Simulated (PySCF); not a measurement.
PySCF input for C7H7, SMILES Cc1cc[c]cc1 (connectivity only; charge and spin as stated), charge +1, multiplicity 1, CAM-B3LYP/def2-TZVP. Geometry: PBE0-D3(BJ)/def2-SVP. The spin state was assumed, not searched. The isomer is the one that the SMILES or the coordinates give; other isomers of the formula were not compared.

```python
import numpy as np
from pyscf import gto, scf, dft, lo
from pyscf.data import radii
from pyscf.prop.polarizability import rks as pol

mol = gto.M(
    atom='''
    C     2.32489637   -0.00624663   -0.00000000
    C     0.82666219    0.01144689   -0.00000000
    C     0.11230184    0.00788865    1.20668093
    C    -1.31303620   -0.00122899    1.27181444
    C    -1.68641125   -0.01191566    0.00000000
    C    -1.31303620   -0.00122899   -1.27181444
    C     0.11230184    0.00788866   -1.20668093
    H     2.68981189   -1.04608527   -0.00000000
    H     2.73203451    0.49002063    0.89050680
    H     2.73203452    0.49002063   -0.89050681
    H     0.62150683    0.01313893    2.17706609
    H    -1.88948306    0.00007124    2.19882521
    H    -1.88948306    0.00007123   -2.19882521
    H     0.62150681    0.01313892   -2.17706610
    ''',
    basis='def2-TZVP',
    charge=1,
    spin=0,
    symmetry=True,
    max_memory=1600,
    verbose=4,
)
mf = dft.RKS(mol, xc='cam-b3lyp').density_fit(auxbasis='def2-universal-jkfit')
mf.grids.level = 3
mf.conv_tol = 1e-10
mf.max_cycle = 100
mf.kernel()
mf.analyze()

dm = mf.make_rdm1()
dma, dmb = (dm[0], dm[1]) if dm.ndim == 3 else (dm / 2, dm / 2)
S, Zs, sl = mol.intor('int1e_ovlp'), mol.atom_charges(), mol.aoslice_by_atom()[:, 2:]
def atom_sum(d, blocks=sl):
    return np.array([d[p0:p1].sum() for p0, p1 in blocks])
pop = {'Mulliken': (atom_sum(np.diag(dma @ S)), atom_sum(np.diag(dmb @ S)))}
for name, c in (('lowdin', lo.orth_ao(mol, 'lowdin', pre_orth_ao=None)), ('meta_lowdin', lo.orth_ao(mol, 'meta_lowdin'))):
    c = S @ c
    pop[name] = (atom_sum(np.diag(c.T @ dma @ c)), atom_sum(np.diag(c.T @ dmb @ c)))
orbo = mf.mo_coeff[:, mf.mo_occ > 0]
c = S @ lo.vec_lowdin(lo.iao.iao(mol, orbo), S)
ref = lo.iao.reference_mol(mol).aoslice_by_atom()[:, 2:]
pop['IAO'] = (atom_sum(np.diag(c.T @ dma @ c), ref), atom_sum(np.diag(c.T @ dmb @ c), ref))
for name, (a, b) in pop.items():
    print(name, 'charges', (Zs - a - b).round(4), 'spin', (a - b).round(4))
PS, RS = (dma + dmb) @ S, (dma - dmb) @ S
mayer = np.array([[(PS[a:b, c:d] * PS[c:d, a:b].T + RS[a:b, c:d] * RS[c:d, a:b].T).sum() for c, d in sl] for a, b in sl])
c = S @ lo.orth_ao(mol, 'lowdin', pre_orth_ao=None)
wa, wb = c.T @ dma @ c, c.T @ dmb @ c
wiberg = np.array([[2 * (wa[a:b, e:f]**2 + wb[a:b, e:f]**2).sum() for e, f in sl] for a, b in sl])
for i in range(mol.natm):
    for j in range(i):
        if max(mayer[i, j], wiberg[i, j]) > 0.1:
            print(f'bond order {mol.atom_symbol(j)}{j + 1}-{mol.atom_symbol(i)}{i + 1}: Mayer {mayer[i, j]:.3f}, Wiberg (Lowdin) {wiberg[i, j]:.3f}')
# multipoles about the centre of nuclear charge
Zn = np.array([gto.charge(mol.atom_pure_symbol(i)) for i in range(mol.natm)])
O = Zn @ mol.atom_coords() / Zn.sum()
R = mol.atom_coords() - O
with mol.with_common_orig(O):
    r, rr = mol.intor('int1e_r'), mol.intor('int1e_rr').reshape(3, 3, mol.nao, mol.nao)
dip = (Zs @ R - np.einsum('xij,ij->x', r, dma + dmb)) * 2.541746473
q2 = np.einsum('a,ax,ay->xy', Zs, R, R) - np.einsum('xyij,ij->xy', rr, dma + dmb)
quad = (1.5 * q2 - 0.5 * np.trace(q2) * np.eye(3)) * 1.3450342
print('dipole / D', dip.round(4), 'traceless quadrupole (Buckingham) / D A', quad.round(4))
# charges fitted to the electrostatic potential on shells of 1.4 to 2.0 van der Waals radii
rv = radii.VDW[Zn]
leb = dft.LebedevGrid.MakeAngularGrid(50)[:, :3]
pts = np.vstack([p for s in (1.4, 1.6, 1.8, 2.0) for i in range(mol.natm) for p in [mol.atom_coord(i) + s * rv[i] * leb]
                 for p in [p[(np.linalg.norm(p[:, None] - mol.atom_coords(), axis=2) >= s * rv - 1e-6).all(1)]]])
A = 1 / np.linalg.norm(pts[:, None] - mol.atom_coords(), axis=2)
V = A @ Zs - np.hstack([np.einsum('gij,ij->g', mol.intor('int1e_grids', grids=p), dma + dmb) for p in np.array_split(pts, 40)])
n = mol.natm
esp = np.linalg.solve(np.block([[A.T @ A, np.ones((n, 1))], [np.ones((1, n)), np.zeros((1, 1))]]), np.r_[A.T @ V, mol.charge])[:n]
print('ESP charges', esp.round(4))
p = pol.Polarizability(mf)
p.max_cycle_cphf = 60
try:
    alpha = p.polarizability()
except RuntimeError as err:
    print('polarisability failed:', err)
```

Log of the run:

```
PySCF version 2.14.0

[INPUT] verbose = 4
[INPUT] num. atoms = 14
[INPUT] num. electrons = 48
[INPUT] charge = 1
[INPUT] spin (= nelec alpha-beta = 2S) = 0
[INPUT] symmetry True subgroup None
[INPUT] Mole.unit = angstrom
[INPUT] Symbol           X                Y                Z      unit          X                Y                Z       unit  Magmom
[INPUT]  1 C      2.324896370000  -0.006246630000   0.000000000000 AA    4.393417407295  -0.011804419901   0.000000000000 Bohr   0.0
[INPUT]  2 C      0.826662190000   0.011446890000   0.000000000000 AA    1.562165136633   0.021631487078   0.000000000000 Bohr   0.0
[INPUT]  3 C      0.112301840000   0.007888650000   1.206680930000 AA    0.212219720885   0.014907387993   2.280296477435 Bohr   0.0
[INPUT]  4 C     -1.313036200000  -0.001228990000   1.271814440000 AA   -2.481278809640  -0.002322454510   2.403380972867 Bohr   0.0
[INPUT]  5 C     -1.686411250000  -0.011915660000   0.000000000000 AA   -3.186855395885  -0.022517333993   0.000000000000 Bohr   0.0
[INPUT]  6 C     -1.313036200000  -0.001228990000  -1.271814440000 AA   -2.481278809640  -0.002322454510  -2.403380972867 Bohr   0.0
[INPUT]  7 C      0.112301840000   0.007888660000  -1.206680930000 AA    0.212219720885   0.014907406890  -2.280296477435 Bohr   0.0
[INPUT]  8 H      2.689811890000  -1.046085270000   0.000000000000 AA    5.083007798699  -1.976814663242   0.000000000000 Bohr   0.0
[INPUT]  9 H      2.732034510000   0.490020630000   0.890506800000 AA    5.162796986760   0.926004786087   1.682813964063 Bohr   0.0
[INPUT] 10 H      2.732034520000   0.490020630000  -0.890506810000 AA    5.162797005658   0.926004786087  -1.682813982960 Bohr   0.0
[INPUT] 11 H      0.621506830000   0.013138930000   2.177066090000 AA    1.174477693247   0.024828979270   4.114058665178 Bohr   0.0
[INPUT] 12 H     -1.889483060000   0.000071240000   2.198825210000 AA   -3.570605500405   0.000134624089   4.155177442689 Bohr   0.0
[INPUT] 13 H     -1.889483060000   0.000071230000  -2.198825210000 AA   -3.570605500405   0.000134605192  -4.155177442689 Bohr   0.0
[INPUT] 14 H      0.621506810000   0.013138920000  -2.177066100000 AA    1.174477655452   0.024828960373  -4.114058684075 Bohr   0.0

nuclear repulsion = 261.14254321921
point group symmetry = Cs
symmetry origin: [-7.71316920e-10 -4.24224232e-09 -7.71316761e-10]
symmetry axis x: [ 1.00000000e+00 -7.14319786e-10  2.34755767e-11]
symmetry axis y: [-7.14319786e-10 -1.00000000e+00 -6.00878897e-10]
symmetry axis z: [-2.34755771e-11 -6.00878898e-10  1.00000000e+00]
num. orbitals of irrep A' = 148
num. orbitals of irrep A" = 111
number of shells = 105
number of NR pGTOs = 378
number of NR cGTOs = 259
basis = def2-TZVP
ecp = {}


******** <class 'pyscf.df.df_jk.DFSymAdaptedRKS'> ********
method = DFSymAdaptedRKS
initial guess = minao
damping factor = 0
level_shift factor = 0
DIIS = <class 'pyscf.scf.diis.CDIIS'>
diis_start_cycle = 1
diis_space = 8
diis_damp = 0
SCF conv_tol = 1e-10
SCF conv_tol_grad = None
SCF max_cycles = 100
direct_scf = False
XC library pyscf.dft.libxc version 7.1.2
    S. Lehtola, C. Steigemann, M. J. T. Oliveira, and M. A. L. Marques,  SoftwareX 7, 1–5 (2018)
XC functionals = cam-b3lyp
    T. Yanai, D. P. Tew, and N. C. Handy,  Chem. Phys. Lett. 393, 51 (2004)
radial grids:
    Treutler-Ahlrichs [JCP 102, 346 (1995); DOI:10.1063/1.469408] (M4) radial grids

becke partition: Becke, JCP 88, 2547 (1988); DOI:10.1063/1.454033
pruning grids: <function nwchem_prune>
grids dens level: 3
symmetrized grids: True
atomic radii adjust function: <function treutler_atomic_radii_adjust>
small_rho_cutoff = 0
Freeze 0 electrons in irreps []
    48 free electrons in irreps A' A"
Set gradient conv threshold to 1e-05
Initial guess from minao.
tot grids = 167488
******** <class 'pyscf.df.df.DF'> ********
auxbasis = def2-universal-jkfit
Create RSH-DF object <pyscf.df.df.DF object> for omega=0.33
******** <class 'pyscf.df.df.DF'> ********
auxbasis = auxmol.basis = def2-universal-jkfit
init E= -272.118334061293
HOMO (A') = -0.274098778689037  LUMO (A') = -0.146430945829177  gap/eV = 3.47402
cycle= 1 E= -270.461939531807  delta_E= 1.66  |g|= 0.382  |ddm|=    3
HOMO (A') = -0.519235270809169  LUMO (A') = -0.379473836014458  gap/eV = 3.80310
cycle= 2 E= -270.455107743745  delta_E= 0.00683  |g|= 0.456  |ddm|= 0.815
HOMO (A') = -0.52424067589649  LUMO (A') = -0.297247846092954  gap/eV = 6.17679
cycle= 3 E= -270.50839362687  delta_E= -0.0533  |g|= 0.0653  |ddm|= 0.311
HOMO (A') = -0.514213487823806  LUMO (A') = -0.290401907595008  gap/eV = 6.09022
cycle= 4 E= -270.509308087116  delta_E= -0.000914  |g|= 0.0368  |ddm|= 0.113
HOMO (A') = -0.517709122714571  LUMO (A') = -0.290932650153842  gap/eV = 6.17090
cycle= 5 E= -270.509656348275  delta_E= -0.000348  |g|= 0.00571  |ddm|= 0.0377
HOMO (A') = -0.517663820373642  LUMO (A') = -0.291423835710823  gap/eV = 6.15630
cycle= 6 E= -270.509669055568  delta_E= -1.27e-05  |g|= 0.00201  |ddm|= 0.00829
[...]
pop of  3 C 4f-1          0.00027
pop of  3 C 4f+0          0.00065
pop of  3 C 4f+1          0.00112
pop of  3 C 4f+2          0.00053
pop of  3 C 4f+3          0.00055
pop of  4 C 1s            1.99989
pop of  4 C 2s            1.01755
pop of  4 C 3s            0.00558
pop of  4 C 4s            0.00058
pop of  4 C 5s            0.00015
pop of  4 C 2px           0.32759
pop of  4 C 2py           1.13649
pop of  4 C 2pz           1.10697
pop of  4 C 3px           0.00457
pop of  4 C 3py           0.00216
pop of  4 C 3pz           0.00766
pop of  4 C 4px           0.00029
pop of  4 C 4py           0.00012
pop of  4 C 4pz           0.00081
pop of  4 C 3dxy          0.00126
pop of  4 C 3dyz          0.00158
pop of  4 C 3dz^2         0.00262
pop of  4 C 3dxz          0.00180
pop of  4 C 3dx2-y2       0.00086
pop of  4 C 4dxy          0.00016
pop of  4 C 4dyz          0.00015
pop of  4 C 4dz^2         0.00042
pop of  4 C 4dxz          0.00041
pop of  4 C 4dx2-y2       0.00016
pop of  4 C 4f-3          0.00009
pop of  4 C 4f-2          0.00002
pop of  4 C 4f-1          0.00092
pop of  4 C 4f+0          0.00256
pop of  4 C 4f+1          0.00050
pop of  4 C 4f+2          0.00007
pop of  4 C 4f+3          0.00006
pop of  5 C 1s            1.99988
pop of  5 C 2s            0.96529
pop of  5 C 3s            0.00469
pop of  5 C 4s            0.00090
pop of  5 C 5s            0.00016
pop of  5 C 2px           1.02444
pop of  5 C 2py           1.00082
pop of  5 C 2pz           1.08615
pop of  5 C 3px           0.00671
pop of  5 C 3py           0.00200
pop of  5 C 3pz           0.00604
pop of  5 C 4px           0.00067
pop of  5 C 4py           0.00006
pop of  5 C 4pz           0.00133
pop of  5 C 3dxy          0.00087
pop of  5 C 3dyz          0.00097
pop of  5 C 3dz^2         0.00285
pop of  5 C 3dxz          0.00140
pop of  5 C 3dx2-y2       0.00223
pop of  5 C 4dxy          0.00004
pop of  5 C 4dyz          0.00011
pop of  5 C 4dz^2         0.00008
pop of  5 C 4dxz          0.00053
pop of  5 C 4dx2-y2       0.00010
pop of  5 C 4f-3          0.00024
pop of  5 C 4f-2          0.00003
pop of  5 C 4f-1          0.00027
pop of  5 C 4f+0          0.00065
pop of  5 C 4f+1          0.00112
pop of  5 C 4f+2          0.00053
pop of  5 C 4f+3          0.00055
pop of  6 C 1s            1.99989
pop of  6 C 2s            0.98951
pop of  6 C 3s            0.00387
pop of  6 C 4s            0.00048
pop of  6 C 5s            0.00008
pop of  6 C 2px           0.94779
pop of  6 C 2py           0.97453
pop of  6 C 2pz           1.11114
pop of  6 C 3px           0.00547
pop of  6 C 3py           0.00164
pop of  6 C 3pz           0.00473
pop of  6 C 4px           0.00071
pop of  6 C 4py           0.00017
pop of  6 C 4pz           0.00074
pop of  6 C 3dxy          0.00076
pop of  6 C 3dyz          0.00074
pop of  6 C 3dz^2         0.00207
pop of  6 C 3dxz          0.00099
pop of  6 C 3dx2-y2       0.00252
pop of  6 C 4dxy          0.00008
pop of  6 C 4dyz          0.00004
pop of  6 C 4dz^2         0.00037
pop of  6 C 4dxz          0.00073
pop of  6 C 4dx2-y2       0.00022
pop of  6 C 4f-3          0.00024
pop of  6 C 4f-2          0.00002
pop of  6 C 4f-1          0.00015
pop of  6 C 4f+0          0.00026
pop of  6 C 4f+1          0.00091
pop of  6 C 4f+2          0.00052
pop of  6 C 4f+3          0.00054
pop of  7 H 1s            0.83880
pop of  7 H 2s            0.00451
pop of  7 H 3s            0.00267
pop of  7 H 2px           0.00022
pop of  7 H 2py           0.00061
pop of  7 H 2pz           0.00001
pop of  8 H 1s            0.84916
pop of  8 H 2s            0.00437
pop of  8 H 3s            0.00257
pop of  8 H 2px           0.00027
pop of  8 H 2py           0.00015
pop of  8 H 2pz           0.00041
pop of  9 H 1s            0.84916
pop of  9 H 2s            0.00437
pop of  9 H 3s            0.00257
pop of  9 H 2px           0.00027
pop of  9 H 2py           0.00015
pop of  9 H 2pz           0.00041
pop of  10 H 1s           0.81417
pop of  10 H 2s           0.00618
pop of  10 H 3s           0.00337
pop of  10 H 2px          0.00029
pop of  10 H 2py          0.00009
pop of  10 H 2pz          0.00068
pop of  11 H 1s           0.76762
pop of  11 H 2s           0.00777
pop of  11 H 3s           0.00413
pop of  11 H 2px          0.00028
pop of  11 H 2py          0.00005
pop of  11 H 2pz          0.00074
pop of  12 H 1s           0.76762
pop of  12 H 2s           0.00777
pop of  12 H 3s           0.00413
pop of  12 H 2px          0.00028
pop of  12 H 2py          0.00005
pop of  12 H 2pz          0.00074
pop of  13 H 1s           0.81417
pop of  13 H 2s           0.00618
pop of  13 H 3s           0.00337
pop of  13 H 2px          0.00029
pop of  13 H 2py          0.00009
pop of  13 H 2pz          0.00068
 [note: PySCF takes these on meta-Lowdin orbitals]
 ** Mulliken atomic charges  **
charge of    0C =     -0.33818
charge of    1C =      0.06091
charge of    2C =     -0.05191
charge of    3C =     -0.11173
charge of    4C =      0.37594
charge of    5C =     -0.11173
charge of    6C =     -0.05191
charge of    7H =      0.15318
charge of    8H =      0.14307
charge of    9H =      0.14307
charge of   10H =      0.17523
charge of   11H =      0.21942
charge of   12H =      0.21942
charge of   13H =      0.17523

WARN: System has nonzero charge 1; the dipole moment is origin-dependent.
Location of origin: [0. 0. 0.]

Dipole moment(X, Y, Z, Debye): -2.60265, -0.05039, -0.00000
Mulliken charges [-0.3907 -0.0429 -0.0013 -0.1745  0.35   -0.1745 -0.0013  0.181   0.163
  0.163   0.211   0.2532  0.2532  0.211 ] spin [0. 0. 0. 0. 0. 0. 0. 0. 0. 0. 0. 0. 0. 0.]
lowdin charges [-0.2276 -0.1358 -0.0166 -0.0345  0.248  -0.0345 -0.0166  0.154   0.1464
  0.1464  0.1857  0.1997  0.1997  0.1857] spin [0. 0. 0. 0. 0. 0. 0. 0. 0. 0. 0. 0. 0. 0.]
meta_lowdin charges [-0.3382  0.0609 -0.0519 -0.1117  0.3759 -0.1117 -0.0519  0.1532  0.1431
  0.1431  0.1752  0.2194  0.2194  0.1752] spin [0. 0. 0. 0. 0. 0. 0. 0. 0. 0. 0. 0. 0. 0.]
IAO charges [-0.423   0.0522 -0.0818 -0.149   0.3838 -0.149  -0.0818  0.1831  0.1728
  0.1728  0.2071  0.2529  0.2529  0.2071] spin [0. 0. 0. 0. 0. 0. 0. 0. 0. 0. 0. 0. 0. 0.]
bond order C1-C2: Mayer 0.920, Wiberg (Lowdin) 1.226
bond order C1-C3: Mayer -0.000, Wiberg (Lowdin) 0.176
bond order C2-C3: Mayer 1.393, Wiberg (Lowdin) 1.473
bond order C2-C4: Mayer 0.078, Wiberg (Lowdin) 0.207
bond order C3-C4: Mayer 1.243, Wiberg (Lowdin) 1.429
bond order C2-C5: Mayer 0.053, Wiberg (Lowdin) 0.139
bond order C3-C5: Mayer 0.083, Wiberg (Lowdin) 0.393
bond order C4-C5: Mayer 1.568, Wiberg (Lowdin) 1.727
bond order C2-C6: Mayer 0.078, Wiberg (Lowdin) 0.207
bond order C3-C6: Mayer 0.079, Wiberg (Lowdin) 0.122
bond order C4-C6: Mayer 0.086, Wiberg (Lowdin) 0.227
bond order C5-C6: Mayer 1.568, Wiberg (Lowdin) 1.727
bond order C1-C7: Mayer -0.000, Wiberg (Lowdin) 0.176
bond order C2-C7: Mayer 1.393, Wiberg (Lowdin) 1.473
bond order C3-C7: Mayer -0.014, Wiberg (Lowdin) 0.249
bond order C4-C7: Mayer 0.079, Wiberg (Lowdin) 0.122
bond order C5-C7: Mayer 0.083, Wiberg (Lowdin) 0.393
bond order C6-C7: Mayer 1.243, Wiberg (Lowdin) 1.429
bond order C1-H8: Mayer 0.941, Wiberg (Lowdin) 0.874
bond order C1-H9: Mayer 0.975, Wiberg (Lowdin) 0.882
bond order C1-H10: Mayer 0.975, Wiberg (Lowdin) 0.882
bond order C3-H11: Mayer 0.918, Wiberg (Lowdin) 0.794
bond order C4-H12: Mayer 0.899, Wiberg (Lowdin) 0.799
bond order C5-H12: Mayer 0.023, Wiberg (Lowdin) 0.107
bond order C5-H13: Mayer 0.023, Wiberg (Lowdin) 0.107
bond order C6-H13: Mayer 0.899, Wiberg (Lowdin) 0.799
bond order C7-H14: Mayer 0.918, Wiberg (Lowdin) 0.794
dipole / D [-2.6026 -0.0504 -0.    ] traceless quadrupole (Buckingham) / D A [[ 10.9352  -0.1107  -0.    ]
 [ -0.1107 -19.3633   0.    ]
 [ -0.       0.       8.4282]]
ESP charges [-0.5377  0.1998 -0.0582 -0.4714  0.6816 -0.4714 -0.0582  0.1921  0.187
  0.187   0.2213  0.3534  0.3534  0.2213]
Isotropic polarizability 69.5583724272
Polarizability anisotropy 40.8778807068
```

Self-consistency was reached.

Cost: very roughly 4 core-minutes.
